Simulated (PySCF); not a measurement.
# Excitation energy of Pa²⁺ by level of theory

Pa²⁺ [Rn] 5f2 6d1 (high-spin determinant) → Pa²⁺ [Rn] 5f2 7s1 (high-spin determinant), as a difference of total energies. Calculation: PySCF 2.14, in cc-pVDZ-X2C; the spin-free X2C one-electron Hamiltonian (Gaussian nucleus). Correlated levels: valence: [Xe] 4f14 5d10 frozen; valence and next inner shell: [Kr] 4d10 4f14 frozen. The calculations carry no spin-orbit coupling.

| method | excitation energy (eV) |
| --- | --- |
| UHF | 0.332 |
| LDA | -0.142 |
| PBE0 | 0.242 |
| MP2 (valence) | 0.124 |
| SCS-MP2 (valence) | 0.188 |
| MP2 (valence and next inner shell) | 0.013 |
| SCS-MP2 (valence and next inner shell) | 0.093 |

How much does correlation contribute at MP2 (valence and next inner shell)?

0.013 − (0.332) = -0.319 eV, measured against UHF.

A first-order spin-orbit estimate (lowest level to lowest level, LS coupling) adds 0.254 eV.

The basis was made for the ground configuration and has no added diffuse functions, so the excitation energy can come out too high.

One determinant can mix LS terms or lose the atom's symmetry, so its energy needn't be that of a pure term.
